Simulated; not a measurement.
Breaking the B1–F4 bond in BFH2 (SMILES BF) (multiplicity 1 held, fragments rigid). Energies count from the point at 1.321 Å.
Geometry at that point (charge 0, multiplicity 1):
```xyz
4

B     -0.09666    -0.34947    -0.56788
H     -1.20053    -0.38395    -1.01906
H      0.84754    -0.89231    -1.05483
F      0.09292     0.33596     0.54592
```

Signs of static correlation in cc-pVDZ, from runs.

| R (Å) | T1 of restricted CCSD | ⟨S²⟩ of UHF | largest double amplitude of restricted CCSD |
|---|---|---|---|
| 1.057 | 0.010 | 0.000 | 0.037 |
| 1.189 | 0.013 | 0.000 | 0.035 |
| 1.321 | 0.015 | 0.000 | 0.033 |
| 1.454 | 0.017 | 0.000 | 0.035 |
| 1.586 | 0.020 | 0.000 | 0.036 |
| 1.784 | 0.023 | 0.000 | 0.061 |
| 1.982 | 0.028 | 0.000 | 0.099 |
| 2.313 | 0.040 | 0.644 | 0.170 |
| 2.643 | 0.063 | 0.887 | 0.270 |
| 3.039 | ___ | 0.971 | 0.465 |
| 3.568 | ___ | 0.998 | 0.829 |
| 4.229 | 0.216 | 1.004 | 1.204 |

Fill in the missing entries.


- 3.039, T1 of restricted CCSD: 0.107
- 3.568, T1 of restricted CCSD: 0.169

Doubts at one or more of the structures used: a restricted determinant that unrestricted orbitals would lower (R-CCSD(T)/cc-pVDZ); T1 above 0.05 (R-CCSD(T)/cc-pVDZ, U-CCSD(T)/cc-pVDZ); other coupled-cluster roots lie near (R-CCSD(T)/cc-pVDZ); a spin-contaminated determinant (U-CCSD(T)/cc-pVDZ).
